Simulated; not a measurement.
Re II, 74 electrons, occupied as [Kr] 4d10 4f14 5s2 5p5 5d5 6s1 5f1 (not the ground configuration). Calculated with a radial shooting solver on a logarithmic mesh with Libxc functionals: scalar-relativistic Kohn-Sham, LDA (Slater exchange, Perdew-Wang correlation), spin-polarised, spherical densities, finite nucleus; open shells are filled with parallel spins first (spin-orbit coupling, left out, can overturn this in heavy ions); Fermi nuclear charge, rms radius 5.3698 fm.

Unscreened Slater integrals over Kohn-Sham orbitals (hartree). They are taken over the spin-up orbitals.

integral        value
F0(5f,5f)     0.11897
F2(5f,5f)    0.061574
F4(5f,5f)    0.039971
F6(5f,5f)    0.029203
F0(5f,6s)     0.15350
G3(5f,6s)    0.015702
F0(5f,5d)     0.15562
F2(5f,5d)    0.020975
F4(5f,5d)   0.0075167
G1(5f,5d)   0.0093882
G3(5f,5d)   0.0054822
G5(5f,5d)   0.0037872
F0(5f,4f)     0.15682
F2(5f,4f)   0.0035896
F4(5f,4f)  0.00067034
F6(5f,4f)  0.00035057
G0(5f,4f)  0.00052187
G2(5f,4f)  0.00050442
G4(5f,4f)  0.00035945
G6(5f,4f)  0.00026980
F0(6s,6s)     0.34737
F0(6s,5d)     0.40185
G2(6s,5d)     0.10622
F0(6s,4f)     0.45505
G3(6s,4f)    0.015375
F0(5d,5d)     0.53626
F2(5d,5d)     0.27910
F4(5d,5d)     0.18455
F0(5d,4f)     0.69235
F2(5d,4f)     0.16195
F4(5d,4f)    0.076152
G1(5d,4f)    0.059861
G3(5d,4f)    0.053345
G5(5d,4f)    0.041879
F0(4f,4f)      1.5853
F2(4f,4f)     0.77011
F4(4f,4f)     0.48661
F6(4f,4f)     0.35107

Derived for the open shells (J is the average intra-shell exchange parameter used in DFT+U). 5d: Racah B = F2/49 - 5 F4/441 = 0.003604 hartree, C = 35 F4/441 = 0.01465 hartree, C/B = 4.06, F4/F2 = 0.661, J = (F2 + F4)/14 = 0.03312 hartree. 5f: F4/F2 = 0.649, F6/F2 = 0.474, J = (286 F2 + 195 F4 + 250 F6)/6435 = 0.005082 hartree.

The calculation behind this took 0.33 s of wall time on one thread (processor not recorded).
